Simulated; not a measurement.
CH2F2OZn (`FC(F)[O][ZnH]`). The species carries charge 0 and has multiplicity 1.

Cartesian coordinates in Å:
```
F 0.2578 1.4972 -0.6872
C -0.5588 0.3913 -0.7311
F -1.4862 0.6162 0.2620
O 0.1146 -0.7172 -0.5196
Zn 0.9934 -0.9394 1.0519
H -1.0867 0.4042 -1.6890
H 1.7658 -1.2524 2.3130
```

Q: What are the harmonic wavenumbers in cm⁻¹ at PBE0-D4/def2-TZVP (finite differences of forces, unscaled)? (An estimate is asked.)

A: The calculation gave: 16, 94, 457, 458, 513, 539, 563, 740, 1010, 1057, 1301, 1348, 1389, 2004, 3102.

Q: Is this a minimum?

A: Yes, all 15 modes are real.

Q: Give the ideal-gas thermochemistry at 298.15 K and 1 bar (rigid rotor, harmonic oscillator; point group Cs, symmetry number 1).

A: Zero-point energy 87.3 kJ/mol; H(298) − E = 104.9 kJ/mol; entropy 343.0 J/(mol·K), of which translation 169.9, rotation 112.8, vibration 60.3; G(298) − E = 2.7 kJ/mol. Modes under 100 cm⁻¹ are hindered rotations or soft bends, so the harmonic entropy is rough.

Q: And at 400, 500, 600, 800 and 1000 K?

A: 
```tsv
T (K)	H − E (kJ/mol)	S (J/mol/K)	G − E (kJ/mol)
400	114.2	369.5	-33.6
500	124.4	392.4	-71.7
600	135.7	412.8	-112.0
800	160.2	448.0	-198.2
1000	186.7	477.5	-290.8
```

Wall times of runs on this molecule (7 atoms): PBE0-D4/def2-TZVP relaxation, 49 s; PBE0-D4/def2-TZVP vibrational analysis, 2.5 min. They ran on 4 threads of Arm Neoverse N1. The hosts were shared with other jobs. The program was a development build.
